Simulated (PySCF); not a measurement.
strontium atom (Sr), singlet (core potentials on Sr).

The PySCF input:
```python
from pyscf import gto, scf, mcscf
import numpy

mol = gto.Mole()
mol.atom = '''
    Sr    0.00000000    0.00000000    0.00000000
'''
mol.basis = 'def2-svp'
mol.ecp = {'Sr': 'def2-svp'}
mol.verbose = 4
mol.build()

mf = scf.RHF(mol)
mf.kernel()
mc = mcscf.CASSCF(mf, 6, 4)
mc.fix_spin_(ss=0.0)
mc.kernel()
occ = numpy.linalg.eigvalsh(mc.fcisolver.make_rdm1(mc.ci, mc.ncas, mc.nelecas))[::-1]
ss = mc.fcisolver.spin_square(mc.ci, mc.ncas, mc.nelecas)[0]
print('natural occupations', occ.round(4), ' <S^2>', round(ss, 4))
```

Problem. What does this run give for the total energy, SCF-reference HOMO-LUMO gap, natural occupations of the active orbitals, number of basis functions?

Solution. The active space holds only one of the three degenerate 4p orbitals, so this CASSCF state breaks the atom's spherical symmetry. 
```json
{
 "total_energy": "-30.3661 Eh",
 "SCF-reference HOMO-LUMO gap": "5.74 eV",
 "natural_occupations_of_the_active_orbitals": "2.00, 1.85, 0.05, 0.05, 0.05, 0.00",
 "number_of_basis_functions": "23"
}
```
